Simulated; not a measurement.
Er VII, 62 electrons, occupied as [Xe] 4f(5/2: 6, 7/2: 1) 6s1 (not the ground configuration).

Calculated with a radial shooting solver on a logarithmic mesh with Libxc functionals: Dirac Kohn-Sham, PBE, spin-unpolarised, spherical densities, finite nucleus; Fermi nuclear charge, rms radius 5.2516 fm.

Energy parts (eV):
part                      energy
total                 -356126.77
kinetic                393094.20
electron-nucleus      -873853.28
Hartree                132096.28
exchange-correlation    -7463.97

Orbitals (lengths in bohr, moments of r in powers of bohr):
| orbital | occ. | eigenvalue (eV) | <r> | <r^2> | <1/r> |
|---|---|---|---|---|---|
| 1s1/2 | 2 | -57412.74 | 0.02037 | 0.0005680 | 77.54 |
| 2s1/2 | 2 | -9742.894 | 0.08591 | 0.008780 | 18.65 |
| 2p1/2 | 2 | -9285.895 | 0.07149 | 0.006332 | 18.62 |
| 2p3/2 | 4 | -8369.477 | 0.07877 | 0.007552 | 16.15 |
| 3s1/2 | 2 | -2283.431 | 0.2249 | 0.05797 | 6.823 |
| 3p1/2 | 2 | -2082.779 | 0.2147 | 0.05365 | 6.739 |
| 3p3/2 | 4 | -1890.408 | 0.2284 | 0.06049 | 6.108 |
| 3d3/2 | 4 | -1546.800 | 0.2014 | 0.04768 | 5.991 |
| 3d5/2 | 6 | -1504.814 | 0.2056 | 0.04957 | 5.837 |
| 4s1/2 | 2 | -548.5609 | 0.5038 | 0.2865 | 2.882 |
| 4p1/2 | 2 | -467.9883 | 0.5115 | 0.2977 | 2.778 |
| 4p3/2 | 4 | -423.4672 | 0.5412 | 0.3329 | 2.564 |
| 4d3/2 | 4 | -290.3307 | 0.5629 | 0.3665 | 2.360 |
| 4d5/2 | 6 | -282.0322 | 0.5729 | 0.3794 | 2.308 |
| 5s1/2 | 2 | -146.0482 | 1.130 | 1.426 | 1.197 |
| 5p1/2 | 2 | -120.4048 | 1.214 | 1.653 | 1.101 |
| 4f5/2 | 6 | -119.0759 | 0.6461 | 0.5074 | 1.912 |
| 4f7/2 | 1 | -117.6236 | 0.6522 | 0.5169 | 1.893 |
| 5p3/2 | 4 | -112.1966 | 1.281 | 1.838 | 1.031 |
| 6s1/2 | 1 | -59.2013 | 2.321 | 5.975 | 0.5672 |

The highest occupied level is 6s1/2 at -59.201 eV. Summed over all electrons, <r^2> = 30.30 bohr^2, which gives a Langevin (diamagnetic) susceptibility term of -24 x 10^-6 cm^3/mol. The electron density at the nucleus is 8.732e+05 e/bohr^3.

The calculation behind this took 0.11 s of wall time on one thread (processor not recorded).
